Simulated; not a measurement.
Charge is removed step by step from the 7s1/2 level of neutral roentgenium, starting from [Rn] 5f14 6d10 7s1. Calculated with a radial shooting solver on a logarithmic mesh with Libxc functionals: Dirac Kohn-Sham, PBE, spin-unpolarised, spherical densities, finite nucleus; Fermi nuclear charge, rms radius 6.05 fm (estimated from 0.836 A^(1/3) + 0.57 fm).

removed (e)  E - E(0) (eV)  eigenvalue (eV)  E minus straight line (eV)
0                    0.000           -8.391                       0.000
0.25                 2.335          -10.301                      -0.739
0.5                  5.155          -12.265                      -0.994
0.75                 8.472          -14.277                      -0.751
1                   12.297          -16.333                       0.000

Removing the whole electron costs 12.297 eV by Delta-SCF, against 8.391 eV from minus the eigenvalue at the starting occupation. Slater's transition state (half an electron removed) gives 12.265 eV. Integrating minus the eigenvalue over the occupation (Janak's theorem) gives 12.297 eV. The mean slope of the eigenvalue, de/dn, is 7.94 eV per electron.

Cost: 5 timed runs behind this took 0.21 to 0.23 s of wall time each (median 0.22 s), on one thread (processor not recorded).
